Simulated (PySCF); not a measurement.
Structure from NMR data

An unknown has the formula C$_{13}$H$_{16}$. Its calculated NMR data are:

¹H NMR (500 MHz, computed): δ 3.53 (m, 1H), 3.49 (m, 2H), 3.48 (m, 1H), 3.25 (m, 2H), 2.38 (m, 1H), 1.83 (m, 1H), 1.68 (m, 2H), 1.61 (m, 2H), 1.58 (m, 1H), 1.21 (s, 3H).

¹³C{¹H} NMR (computed): δ 55.4, 50.4, 50.2, 48.4, 47.1, 39.8, 37.9, 23.9, 20.4, 19.8.

PySCF 2.14 calculation with couplings computed with B3LYP/pcJ-1 (without the spin–dipole term), shieldings: GIAO PBE0/pcSseg-1 and structure optimised with PBE0-D3(BJ)/def2-SVP; fast rotation and ring inversion assumed for equivalent nuclei, no solvent model, single conformer, relativity neglected.

Scale: ¹H (31.27 ppm), ¹³C (184.41 ppm) vs TMS (reference shieldings calculated alike).

Question: What is the structure?

Answer: 
1. Rings plus π bonds: 6 (6 rings in the answer).
2. 10 carbon signals for 13 carbons: some carbons are equivalent by symmetry or fast rotation.
3. Carbon types of the structure: 2 × C, 7 × CH, 3 × CH2, 1 × CH3, which accounts for all hydrogens.
4. δC 55.4, 50.4: quaternary sp3 carbon in a ring.
5. δC 50.2, 48.4, 47.1, 39.8, 37.9: sp3 CH in a ring; saturated and bonded to C and H only.
6. δC 23.9, 19.8: sp3 CH2 in a ring; a saturated carbon with 2 carbon neighbours and no heteroatom attached.
7. δC 20.4: methyl carbon; a saturated carbon with 1 carbon neighbour and no heteroatom attached.
8. δH 3.53, 3.49, 3.48, 3.25, 2.38: hydrogen on an sp3 CH in a ring.
9. δH 1.83, 1.68, 1.61, 1.58: hydrogen on an sp3 CH2 in a ring; far from electronegative atoms and π systems.
10. δH 1.21: hydrogen on a methyl carbon; far from electronegative atoms and π systems.

The compound is SMILES [C@@H]12[C@H]3[C@@H]4[C@@]5(C)[C@@H]([C@@H]41)[C@]2(C1CCC1)[C@H]53.

This is the structure that produced the data.

Splittings below 1 Hz are ignored in the labels, and close J values are merged. Couplings among chemically equivalent protons are left out too, so labels in AA′BB′ or AA′XX′ sets are apparent multiplicities. Unscaled 3J(H,H) at this level run about 10 % above measured values. Shifts are as computed. Against solution values, carbons near 30 ppm lie about +2 ppm off and those near 130 ppm about +5 ppm. Of 1313 compounds with measured shifts, 239 miss one by over three times the rms of a fit or turn the order of signals round; such compounds aren't used in these exercises. 3J across rotatable bonds or in flexible rings reflects this conformer alone.

Wall-clock times with 29 atoms in the input: PBE0/pcSseg-1 NMR shielding, 55 s; B3LYP/pcJ-1 indirect spin-spin coupling, 2.8 min. They ran on 2 threads of Intel Xeon 6975P-C. This isn't a like-for-like benchmark. The hosts were shared with other jobs, which can slow a run.
